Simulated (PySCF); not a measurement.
# Computed properties of Al(F)(Cl)2(OH2) (AlCl2FH2O), SMILES O.[F][Al]([Cl])[Cl] (of its parts, which are bonded in the computed structure), neutral, multiplicity 1

Al(F)(Cl)2(OH2) (AlCl2FH2O), SMILES O.[F][Al]([Cl])[Cl] (of its parts, which are bonded in the computed structure), neutral, multiplicity 1. Coordinates come from a B3LYP-D3(BJ)/def2-SVP optimisation. The structure was generated by enumeration; whether it is a known compound was not checked. The values are those of a single conformer. All values are computed for the isolated molecule unless a solvent is named; none is compared with measurement here.

**Structure.** All 15 harmonic modes at B3LYP-D3(BJ)/def2-SVP (PySCF) are real, so it is a minimum.

**Vibrations.** The strongest infrared lines (harmonic, unscaled, degenerate partners summed) lie at 504 cm⁻¹ (229 km/mol, H 56 %, O 22 %, Cl 12 %, Al 9 %), 3814 cm⁻¹ (200 km/mol, H 93 %), 608 cm⁻¹ (179 km/mol, Al 43 %, H 28 %, Cl 17 %). The softest mode is at 119 cm⁻¹ and the zero-point energy is 19.7 kcal/mol.

**Electronic structure.** r2SCAN/def2-TZVP (PySCF) places the frontier levels at -7.80 and -1.08 eV, a gap of 6.72 eV, and gives a dipole moment of 5.08 D and a mean polarisability of 50.4 bohr³. PBE/def2-TZVP (PySCF) at the same geometry gives -7.42 and -1.76 eV, so its gap is 1.06 eV narrower. An orbital gap is neither the optical nor the fundamental gap.

**Excitations.** TDA-CAM-B3LYP/def2-SVPD (PySCF) has S1 at 7.15 eV (173 nm, f = 0.023, weak); the most intense of the 10 singlets computed lies at 7.75 eV (f = 0.14). T1 (TDA) is at 6.99 eV, 0.16 eV under S1. TDA-PBE/def2-SVPD (PySCF) puts S1 at 5.57 eV. No vertical singlet excitation falls in the visible range (under 3.1 eV).

**NMR.** GIAO shifts at PBE0/pcSseg-1 (PySCF) (non-relativistic, atoms alike by connectivity averaged): ¹H at 3.9 ppm against TMS; ¹⁹F at -174.5 ppm against CFCl3. Without spin–orbit terms, shifts of atoms bonded to Cl or Br come out too high.
